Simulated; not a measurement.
Results of a calculation; reference values are marked as such.
Ir+, configuration [Xe] 4f14 5d7 6s1 (the NIST ground configuration).

Code: a radial shooting solver on a logarithmic mesh with Libxc functionals. Model: scalar-relativistic Kohn-Sham, PBE, spin-polarised, spherical densities, finite nucleus; open shells are filled with parallel spins first (spin-orbit coupling, left out, can overturn this in heavy ions); Fermi nuclear charge, rms radius 5.4032 fm.

Energy parts (eV):
total: -485010.89
kinetic: 538975.82
electron-nucleus: -1202695.55
Hartree: 188120.54
exchange-correlation: -9411.70

Orbitals (lengths in bohr, moments of r in powers of bohr; <r^-3> diverges for s and p1/2; r(max) is where P^2 peaks):
orbital,occ.,eigenvalue (eV),<r^2>,<r>,<r^-3>,r(max)
1s up,1,-76108.54,0.0004196,0.01744,-,0.01082
1s down,1,-76108.53,0.0004196,0.01744,-,0.01082
2s up,1,-13321.64,0.006419,0.07362,-,0.06230
2s down,1,-13321.45,0.006419,0.07362,-,0.06230
2p up,3,-11577.61,0.005363,0.06624,23040,0.05138
2p down,3,-11577.46,0.005363,0.06624,23040,0.05138
3s up,1,-3122.110,0.04149,0.1905,-,0.1757
3s down,1,-3122.037,0.04149,0.1905,-,0.1757
3p up,3,-2611.876,0.04244,0.1913,5218,0.1745
3p down,3,-2611.795,0.04243,0.1913,5218,0.1745
3d up,5,-2049.342,0.03516,0.1733,657.5,0.1421
3d down,5,-2049.205,0.03516,0.1733,657.5,0.1421
4s up,1,-672.4779,0.2023,0.4234,-,0.3972
4s down,1,-672.2888,0.2023,0.4234,-,0.3973
4p up,3,-505.0653,0.2307,0.4505,1238,0.4174
4p down,3,-504.8868,0.2307,0.4505,1238,0.4175
4d up,5,-299.2058,0.2648,0.4785,135.2,0.4262
4d down,5,-298.9969,0.2646,0.4783,135.2,0.4263
5s up,1,-106.7444,1.079,0.9802,-,0.8919
5s down,1,-105.3308,1.069,0.9760,-,0.8896
4f up,7,-70.4659,0.3525,0.5361,24.96,0.3951
4f down,7,-70.1360,0.3495,0.5343,25.04,0.3950
5p up,3,-63.7369,1.463,1.137,196.0,1.005
5p down,3,-61.9174,1.446,1.130,199.7,1.001
5d up,5,-16.2390,3.282,1.666,11.00,1.302
6s up,1,-14.3177,8.023,2.666,-,2.308
5d down,2,-13.9144,3.345,1.675,11.16,1.291
6s down,0,-12.3496,8.599,2.754,-,2.349
6p up,0,-7.6964,14.42,3.560,15.74,2.995
6p down,0,-6.3210,16.23,3.769,12.96,3.147

The highest occupied level is 5d down at -13.914 eV. Spin moment in Bohr magnetons: 4.

The calculation behind this needed 0.31 s of wall time on one thread (processor not recorded).
